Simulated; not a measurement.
Computed with an electronic-structure code on PBE0-D4/def2-TZVP structures; ΔE is electronic, products minus reactants. CCSD(T)/CBS adds triple-zeta CCSD(T) − MP2 to the extrapolated MP2 energy (def2 sets, frozen cores). Functionals use def2-TZVPP. B3LYP here is the variant with VWN-RPA as its local correlation; programs differ in this. For Br, Ge outer-core shells are correlated without core-valence functions, which leaves a few kJ/mol of doubt a bond. Scalar relativity is left out up to krypton.

`[GeH3]/[CH]=C\Br` → `C=CBr` + `[GeH2]`  (germylene formation by 1,1-elimination)

(1) Is it downhill or uphill in electronic energy at CCSD(T)/CBS, and by how much? (Best estimate.)

(2) What do these levels give: PBE-D4, r2SCAN-D4, PBE0-D4, B3LYP-D4, B2PLYP, r2SCAN, PBE0, SCS-MP2/def2-TZVPP, CCSD(T)/def2-TZVPP, MP2/def2-QZVPP, HF/CBS(def2), MP2/CBS(def2)? (An estimate is asked.)

Largest T1 diagnostic among the species: 0.012.

Answers

(1) The calculation gave: Uphill: ΔE = +162.4 kJ/mol.

(2) Computed: PBE-D4 156.8, r2SCAN-D4 171.5, PBE0-D4 165.0, B3LYP-D4 141.4, B2PLYP 148.6, r2SCAN 169.3, PBE0 156.9, SCS-MP2/def2-TZVPP 168.2, CCSD(T)/def2-TZVPP 166.3, MP2/def2-QZVPP 182.7, HF/CBS(def2) 121.9, MP2/CBS(def2) 181.5 kJ/mol.

From PBE to PBE0 (25 % exact exchange), in def2-TZVPP and without D4, ΔE moves by +9.4 kJ/mol. The D4 term adds +15.0 kJ/mol with B3LYP and +8.1 kJ/mol with PBE0; it sums over pairs of atoms, weighted by their polarisabilities, and B3LYP, whose exchange is more repulsive, gets the larger term.

Wall-clock times of runs on species here (3 to 9 atoms): PBE-D4/def2-TZVPP single point (3 runs), 0.6 to 2.4 s each; r2SCAN-D4/def2-TZVPP single point (3 runs), 1.2 to 4.9 s each; PBE0-D4/def2-TZVP relaxation (3 runs), 2.7 to 25 s each; PBE0-D4/def2-TZVP vibrational analysis (2 runs), 3 to 29 s each. They ran on 2 to 4 threads of Arm Neoverse V2 (where recorded). Some hosts were shared, so the times are rough. The program was a development build.
